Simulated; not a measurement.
`CBCC#CC` + H₂ → `CC#CC` + `BC`  (hydrogenolysis of a C–B bond)

Gas-phase electronic energies from the program, PBE0-D4/def2-TZVP geometries. CBS: MP2 limit from def2 TZ/QZ plus the TZ coupled-cluster correction, frozen cores. This one scheme is used for every species. Functionals use def2-TZVPP. B3LYP here is the variant with VWN-RPA as its local correlation; programs differ in this. Each species was taken in one conformer, which may not be the lowest.

`CBCC#CC`:

```xyz
15

C    -0.528   -1.224   -1.723
B    -0.430   -1.401   -0.176
C     0.954   -1.355    0.579
C     0.720    0.061    0.807
C     0.317    1.198    0.874
C    -0.112    2.577    0.987
H    -0.650   -2.232   -2.146
H     0.365   -0.792   -2.182
H    -1.407   -0.660   -2.044
H    -1.411   -1.591    0.487
H     1.018   -1.907    1.517
H     1.842   -1.524   -0.032
H    -1.008    2.658    1.607
H     0.669    3.192    1.441
H    -0.341    2.998    0.004
```

H₂:

Cartesian coordinates in Å:
```
H -0.321 -0.067 -0.178
H 0.321 0.067 0.178
```

`CC#CC`:

Cartesian coordinates in Å:
```
C -0.903 -1.700 0.710
C -0.264 -0.498 0.208
C 0.265 0.498 -0.208
C 0.903 1.700 -0.710
H -1.161 -2.379 -0.106
H -0.244 -2.239 1.397
H -1.823 -1.461 1.249
H 0.243 2.566 -0.613
H 1.822 1.917 -0.160
H 1.163 1.596 -1.767
```

`BC`:

```xyz
7

B    -0.212   -0.744    0.417
C     0.133    0.535   -0.384
H    -1.265   -0.855    0.978
H     0.592   -1.623    0.550
H    -0.726    1.080   -0.781
H     0.584    1.198    0.376
H     0.894    0.409   -1.156
```

```
             level  ΔE (kJ/mol)  difference from CCSD(T)/CBS
            PBE-D4          1.0                         11.6
         r2SCAN-D4         -2.0                          8.6
           PBE0-D4         -6.6                          4.0
          B3LYP-D4        -13.4                         -2.8
           ωB97X-V        -15.8                         -5.2
           ωB97M-V        -11.7                         -1.1
            B2PLYP        -18.9                         -8.3
               PBE         -7.3                          3.3
            r2SCAN         -4.6                          6.0
              PBE0        -13.9                         -3.3
             B3LYP        -26.3                        -15.7
     HF/def2-TZVPP        -53.2                        -42.6
    MP2/def2-TZVPP         -2.2                          8.4
SCS-MP2/def2-TZVPP        -13.9                         -3.3
   CCSD/def2-TZVPP        -20.1                         -9.5
CCSD(T)/def2-TZVPP        -11.7                         -1.1
     HF/def2-QZVPP        -53.0                        -42.4
    MP2/def2-QZVPP         -1.5                          9.1
SCS-MP2/def2-QZVPP        -13.3                         -2.7
      HF/CBS(def2)        -53.0                        -42.4
     MP2/CBS(def2)         -1.1                          9.5
    CCSD/CBS(def2)        -19.1                         -8.5
       CCSD(T)/CBS        -10.6                            0
```

Largest T1 diagnostic among the species: 0.011.

In def2-TZVPP, CCSD(T) changes the Hartree–Fock value by +41.6 kJ/mol (the triples alone add +8.4 kJ/mol) and MP2 changes it by +51.0 kJ/mol. From PBE to PBE0 (25 % exact exchange), in def2-TZVPP and without D4, ΔE moves by −6.6 kJ/mol. The D4 term adds +12.9 kJ/mol with B3LYP and +7.4 kJ/mol with PBE0; it sums over pairs of atoms, weighted by their polarisabilities, and B3LYP, whose exchange is more repulsive, gets the larger term.

CCSD(T)/CBS has its own doubt, a few kJ/mol and more with outer-core shells, so smaller differences from it don't rank the levels.

Wall-clock times of runs on species here (2 to 15 atoms): PBE0-D4/def2-TZVPP single point (4 runs), 0.05 to 2.7 s each on 2 to 4 threads; r2SCAN-D4/def2-TZVPP single point (4 runs), 0.2 to 3.8 s each on 2 to 4 threads; B97M-V/def2-TZVPP single point (3 runs), 0.15 to 7.5 s each on 2 threads; wB97M-V/def2-TZVPP single point (4 runs), 0.15 to 9 s each on 2 to 4 threads; MP2/def2-QZVPP single point (2 runs), 16 to 31 s each on 2 to 4 threads; PBE0-D4/def2-TZVP vibrational analysis (3 runs), 0.15 to 92 s each on 2 threads. The processor was Intel Xeon Platinum 8488C (where recorded). Some hosts were shared with other jobs. The program was a development build.
